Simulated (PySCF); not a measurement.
A species of formula C5H13OPSSi has this rotational fingerprint, computed with PBE0/pcSseg-1 in PySCF (dipole) on a GFN2-xTB geometry, gas phase:

| Quantity | Value |
| --- | --- |
| Rotational constants | A = 1143, B = 805.6, C = 685.6 MHz |
| Dipole components | \|μa\| = 2.24 D, \|μb\| = 0.93 D, \|μc\| = 4.17 D |
| Inertial defect | -332.31 u·Å² |
| κ | -0.48 |

Question: Which candidate fits, each taken in the one conformer that was computed?
A. `[O:1]=[P:2]1([CH2:3][SiH3:4])[CH2:5][CH2:6][S:7][CH2:8][CH2:9]1` with O1–P2–C3–Si4 53°, O1–P2–C5–C6 60°, P2–C5–C6–S7 70°, C5–C6–S7–C8 -67°, C6–S7–C8–C9 67°
B. `[SiH3:1][CH2:2][P:3]1(=[S:4])[CH2:5][CH2:6][O:7][CH2:8][CH2:9]1` with Si1–C2–P3–S4 58°, C2–P3–C5–C6 163°, P3–C5–C6–O7 -64°, C5–C6–O7–C8 70°, C6–O7–C8–C9 -70°
C. `[CH3:1][CH2:2][P@:3](=[S:4])([CH2:5][SiH3:6])[C:7]([CH3:8])=[O:9]` with C1–C2–P3–S4 63°, C2–P3–C5–Si6 -155°, C2–P3–C7–C8 -51°

Answer: C. It is CC[P@](=S)(C[SiH3])C(C)=O, an asymmetric top, point group C1. The candidates at the same level (rigid rotor, commonest isotopes):

```csv
SMILES,A (MHz),B (MHz),C (MHz),μa (D),μb (D),μc (D),Δ (u·Å²),point group,rotor
CC[P@](=S)(C[SiH3])C(C)=O,1143,805.6,685.6,2.24,0.93,4.17,-332.31,C1,asymmetric top
[SiH3]CP1(=S)CCOCC1,1647,666.9,611.9,0.37,3.06,1.67,-238.77,C1,asymmetric top
O=P1(C[SiH3])CCSCC1,2232,582.1,537.1,0.80,0.05,2.82,-153.64,C1,near-prolate asymmetric top
```

`[SiH3]CP1(=S)CCOCC1` has A 44 % too high; `O=P1(C[SiH3])CCSCC1` has A 95 % too high. No structure here is proved a minimum.

Time and hardware: 3 timed runs behind this (PBE0/pcSseg-1 NMR shielding; inputs of 22 atoms) took 45 s to 3.8 min of wall time each, on one thread (processor not recorded).
